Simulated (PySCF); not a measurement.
**HLrO: from structure and modes to constants**

Level of theory: PBE0 in PySCF with Lr Stuttgart RSC 1997 with ECP60, O def2-TZVP, H def2-TZVP; scalar-relativistic core potentials, no spin–orbit coupling; density-fitted integrals.

The singlet minimum has Cs symmetry. Masses (u): Lr 262.10969, O 15.99492, H 1.00782.

```xyz
3
charge 0 multiplicity 1, angstrom
Lr    0.0744    0.0000   -0.0702
O    -1.3191    0.0000    1.1115
H     1.5845    0.0000    1.1174
```

Harmonic wavenumbers (cm⁻¹): 501.9 (a', ×1), 845.6 (a', ×1), 1537.2 (a', ×1).

**Question.** Find the principal moments of inertia and the rotational constants. What kind of rotor is it?

**Answer.** About the centre of mass I = 3.5405, 50.582, 54.122 u Å². With B = 16.8576/I this gives 4.761, 0.3333, 0.3115 cm⁻¹. The molecule is an asymmetric top with κ = -0.99.

**Question.** What is the harmonic zero-point energy?

**Answer.** Half the sum of all 3 wavenumbers, 2885/2 = 1442 cm⁻¹, which is 17.3 kJ/mol (1 cm⁻¹ = 0.0119627 kJ/mol).

**Question.** Find the vibrational entropy and heat capacity at 298.15 K.

**Answer.** With u = 1.43878 ω/T, each mode gives S = R[u/(eᵘ−1) − ln(1−e⁻ᵘ)] and C = R u² eᵘ/(eᵘ−1)².
| ω (cm⁻¹) | u | S (J/(mol K)) | C (J/(mol K)) |
| --- | --- | --- | --- |
| 501.9 | 2.422 | 2.73 | 5.21 |
| 845.6 | 4.080 | 0.72 | 2.42 |
| 1537.2 | 7.418 | 0.04 | 0.27 |
The sums over all modes are S = 3.5 and C = 7.9 J/(mol K); the softest mode gives 78 % of the entropy.

**Question.** Give the standard entropy (298.15 K, 1 bar) by its translational, rotational, vibrational and spin parts, and Cp.

**Answer.** Sackur–Tetrode with M = 279.11 u gives 179.1; rotation with symmetry number 1 gives 86.7; vibration 3.5; spin R ln 1 = 0.0. The total is 269.3 J/(mol K), and Cp = 4 R + 7.9 = 41.2 J/(mol K).

Other isomers or separated fragments may lie lower. No spin–orbit coupling is included, which matters more the heavier the element.

Timing: the PySCF run behind this (3 atoms in its input) needed 88 s of wall time on 2 threads of Arm Neoverse V2. The host was shared, so the time is rough.
